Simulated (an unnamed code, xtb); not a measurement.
Final energies of Si(Ph)(OMe)3 (drawn as CO[Si](OC)(OC)c1ccccc1), multiplicity 1 in kcal/mol relative to the start "torsions set: C1-O2-Si3-C8 = 90 deg, O2-Si3-C8-C9 = 60 deg", each level at its own relaxed geometry (xtb for GFN2-xTB, else the unnamed code in def2-SVP; the unnamed code runs restricted). A star marks a level that ends at another structure (bonds, symmetry or shape) than PBE0. A few starts can't show that the lowest structure is among them.

PBE started from a stationary point reached with GFN2-xTB; PBE0 started from the same point, and for the second start it relaxed from there to another conformation.

The structure taken as zero, at PBE0/def2-SVP:

```xyz
27

C     -1.1083     2.0446     2.0456
O     -1.5836     1.0674     1.1630
Si    -0.7944     0.4536    -0.1499
O     -1.9093    -0.4041    -1.0081
C     -3.2341    -0.0100    -1.2542
O     -0.2071     1.7840    -0.9478
C      0.5137     1.7740    -2.1490
C      0.5904    -0.7236     0.2449
C      0.3998    -2.1134     0.1971
C      1.4350    -2.9881     0.5222
C      2.6807    -2.4866     0.8998
C      2.8906    -1.1088     0.9472
C      1.8538    -0.2363     0.6190
H     -0.7357     2.9342     1.5090
H     -1.9321     2.3573     2.7057
H     -0.2929     1.6570     2.6834
H     -3.7171     0.3825    -0.3438
H     -3.8035    -0.8844    -1.6048
H     -3.2860     0.7683    -2.0358
H     -0.0889     1.3793    -2.9861
H      0.8055     2.8064    -2.3964
H      1.4334     1.1656    -2.0771
H     -0.5734    -2.5081    -0.1061
H      1.2707    -4.0679     0.4791
H      3.4926    -3.1726     1.1549
H      3.8672    -0.7131     1.2378
H      2.0331     0.8431     0.6506
```
Charge 0, spin multiplicity 1.

Some of these ends are very flat (a mode under 20 cm⁻¹), so their symmetry is not resolved and earns no star.

```json
[
 {"start": "torsions set: C1-O2-Si3-C8 = 90 deg, O2-Si3-C8-C9 = 60 deg", "ends at PBE0 as": "same bonds (C1)", "GFN2-xTB": "0.0", "PBE": "0.0", "PBE0": "0.0"},
 {"start": "torsions set: C1-O2-Si3-C8 = 90 deg, O2-Si3-C8-C9 = 0 deg", "ends at PBE0 as": "same bonds (C1); against the zero: another conformation, C–O–Si–O torsions 26/57/59/63/93/175° against 42/47/62/73/168/178°", "GFN2-xTB": "0.7*", "PBE": "0.5", "PBE0": "0.5"}
]
```

* torsions set: C1-O2-Si3-C8 = 90 deg, O2-Si3-C8-C9 = 0 deg, GFN2-xTB: same bonds (C1); against PBE0: another conformation, C–O–Si–O torsions 42/48/64/68/165/178° against 26/57/59/63/93/175°.
